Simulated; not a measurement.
C₂H₈AlGa, SMILES `[CH3][AlH][CH2][GaH2]`. The species carries charge 0 and has multiplicity 1.

Z-matrix (Å, degrees):
```
C
Al 1 1.952
H 1 1.096 2 110.7
H 1 1.096 2 111.0 3 117.5
H 1 1.093 2 113.2 3 -121.2
C 2 1.945 1 121.3 3 122.7
H 2 1.593 1 119.8 3 -56.0
Ga 6 1.953 2 115.8 1 -85.2
H 6 1.096 2 107.3 1 34.4
H 6 1.095 2 108.2 1 153.5
H 8 1.572 6 120.3 2 -91.2
H 8 1.573 6 119.8 2 87.2
```

What are the harmonic wavenumbers in cm⁻¹ at PBE0-D4/def2-TZVP (finite differences of forces, unscaled)? (Best estimate.)

Computed: 34, 48, 104, 121, 191, 388, 422, 495, 521, 575, 619, 664, 692, 710, 750, 779, 845, 911, 1218, 1355, 1439, 1441, 1897, 1952, 1957, 3030, 3043, 3101, 3122, 3126.

Is this a minimum?

Yes, all 30 modes are real.

Give the ideal-gas thermochemistry at 298.15 K and 1 bar (rigid rotor, harmonic oscillator; point group C1, symmetry number 1).

Zero-point energy 212.6 kJ/mol; H(298) − E = 237.7 kJ/mol; entropy 390.1 J/(mol·K), of which translation 169.4, rotation 115.5, vibration 105.2; G(298) − E = 121.4 kJ/mol. Modes under 100 cm⁻¹ are hindered rotations or soft bends, so the harmonic entropy is rough.

And at 400, 500, 600, 800 and 1000 K?


```csv
T (K),H − E (kJ/mol),S (J/mol/K),G − E (kJ/mol)
400,252.0,431.3,79.5
500,268.1,467.2,34.5
600,285.9,499.5,-13.8
800,325.1,555.7,-119.5
1000,368.1,603.7,-235.6
```

Wall-clock times of runs on this molecule (12 atoms): PBE0-D4/def2-TZVP vibrational analysis, 89 s; PBE0-D4/def2-TZVP relaxation, 94 s. They ran on one NVIDIA H100 GPU, with 2 threads of AMD EPYC 7R13. The hosts and some GPUs were shared, and the program was a development build.
